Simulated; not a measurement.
The numbers below are computed, except where a source is named.
Exchange energies: the exact (Fock) value of the Kohn-Sham orbitals and density-functional approximations, in hartree. Species: Al3+ [Ne]; Hs2+ [Rn] 5f14 6d5 7s1; As4+ [Ar] 3d10 4s1. Code: a radial shooting solver on a logarithmic mesh with Libxc functionals. Model: non-relativistic Kohn-Sham, exchange-only PBE, spin-polarised, spherical densities, point nucleus. Every spin shell is full or empty, so the densities are truly spherical. Functionals are evaluated on that one density, not self-consistently.

| functional | Al3+ | Hs2+ | As4+ |
|---|---|---|---|
| exact | -17.3929 | -560.935 | -80.1587 |
| LDA | -15.894 | -542.28 | -75.586 |
| B88 | -17.391 | -561.14 | -80.285 |
| PBE | -17.284 | -559.02 | -79.891 |
| PW86 | -17.482 | -558.14 | -80.294 |
| OPTX | -17.394 | -573.44 | -80.897 |
| EV93 | -17.668 | -557.61 | -80.340 |
| TPSS | -17.445 | -558.09 | -80.180 |
| revTPSS | -17.339 | -555.94 | -79.603 |
| r2SCAN | -17.418 | -559.50 | -80.189 |
| Tao-Mo | -17.389 | -556.25 | -79.710 |

Cost: 3 timed runs behind this took 0.09 to 0.33 s of wall time each, on one thread (processor not recorded).
